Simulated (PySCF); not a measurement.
# Radial density of Rn⁺ (radon, charge +1)

PBEsol, [Xe] 4f14 5d10 6s1 6p5 7s1, high-spin 4P determinant (an excited configuration). Computed with PySCF 2.14 in aug-cc-pVQZ-PP with ECP60MDF (7s7p5d3f2g, 92 functions), with a scalar-relativistic core potential. This is the valence pseudo-density: the core potential removes the inner electrons and smooths the orbitals near the nucleus.

| r (bohr) | 4πr²ρ (e/bohr) | 4πr²(ρα − ρβ) |
| --- | --- | --- |
| 0.00239 | 1.205e-05 | 0.0000 |
| 0.00402 | 3.239e-05 | 0.0000 |
| 0.00676 | 8.089e-05 | 0.0000 |
| 0.0114 | 0.0001786 | 0.0000 |
| 0.0191 | 0.0003464 | 0.0001 |
| 0.0322 | 0.0005327 | 0.0001 |
| 0.0541 | 0.0006896 | 0.0001 |
| 0.0910 | 0.001377 | 0.0001 |
| 0.153 | 0.008723 | 0.0003 |
| 0.257 | 0.1360 | 0.0049 |
| 0.433 | 3.543 | 0.1468 |
| 0.728 | 23.93 | 0.2680 |
| 1.22 | 13.16 | 0.5901 |
| 2.06 | 4.319 | 1.2243 |
| 3.46 | 0.9335 | 0.4206 |
| 5.83 | 0.1384 | 0.1323 |
| 9.80 | 0.003198 | 0.0032 |

Energies and moments cover only the electrons outside the core potential. Spin-orbit coupling, absent here, splits the open shell strongly. The outer electron is Rydberg-like, and this basis confines it to a smaller radius and binds it less than a complete one would.
